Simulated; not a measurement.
Reactions of CH3AlCl2 (`[CH3][Al]([Cl])[Cl]`).

Isolated molecules relaxed with PBE0-D4/def2-TZVP; ΔE leaves out vibrations. CCSD(T)/CBS is the MP2 limit (def2-TZVPP, def2-QZVPP) plus CCSD(T) − MP2 in def2-TZVPP, frozen cores. This one scheme is used for every species, atoms too. DFT in def2-TZVPP. No spin–orbit coupling; open shells (•) take unrestricted orbitals. Spin–orbit coupling would lower the free atoms: a little for Al, C, Cl. For Br, Se outer-core shells are correlated without core-valence functions, so the limit isn't a true one: a few kJ/mol of doubt a bond, and 10 to 20 or more in all where bonds break to atoms. Scalar relativity is left out up to krypton. Each species was taken in one conformer, which may not be the lowest.

| reaction | PBE0-D4 (eV) |
| --- | --- |
| `[CH3][Al]([Cl])[Cl]` + `NC1CO1` → `[NH2][Al]([Cl])[Cl]` + `CC1CO1` | -0.93 |
| `[CH3][Al]([Cl])[Cl]` + CH₃NH₂ → `C[NH][Al]([CH3])[Cl]` + HCl | 0.75 |
| `[CH3][Al]([Cl])[Cl]` + H₂Se → `[Cl][Al]([Cl])[SeH]` + CH₄ | -1.21 |
| `[CH3][Al]([Cl])[Cl]` + CH₃OH → `C[O][Al]([Cl])[Cl]` + CH₄ | -1.25 |
| `[CH3][Al]([Cl])[Cl]` + `OBBS` → `[CH3][Al]([Cl])[BH]O` + `SBCl` | 1.00 |
| `[CH3][Al]([Cl])[Cl]` + `C=C[SiH3]` → `[CH3][Al]([SiH3])[Cl]` + `C=CCl` | 2.06 |
| `[CH3][Al]([Cl])[Cl]` + H₂ → `[CH3][AlH][Cl]` + HCl | 1.51 |
| `[CH3][Al]([Cl])[Cl]` + `C=C(O)Br` → `[Cl][AlH][Cl]` + `C=C(Br)OC` | 0.97 |
| `[CH3][Al]([Cl])[Cl]` + H–F → `[F][Al]([Cl])[Cl]` + CH₄ | -1.68 |
| `[CH3][Al]([Cl])[Cl]` → Al• + C• + 2 Cl• + 3 H• | 25.43 |

Give the CCSD(T)/CBS values in the same order. (Estimate.)

The calculation gave: -1.04, 0.73, -1.22, -1.33, 1.05, 2.24, 1.55, 0.95, -1.76, 25.51 eV.

Largest T1 diagnostic: 0.018, for Al•.

Wall times of runs on species here (2 to 12 atoms): PBE0-D4/def2-TZVPP single point (25 runs), 0.05 to 4.7 s each; CCSD(T)/def2-QZVPP single point (10 runs), 0.15 s to 5.5 min each; MP2/def2-QZVPP single point (15 runs), 4.9 to 37 s each; PBE0-D4/def2-TZVP vibrational analysis (23 runs), 0.15 s to 3.3 min each. They ran on 2 to 4 threads of various AMD EPYC, Arm Neoverse and Intel Xeon processors (where recorded). Some hosts were shared, so the times are rough. The program was a development build.
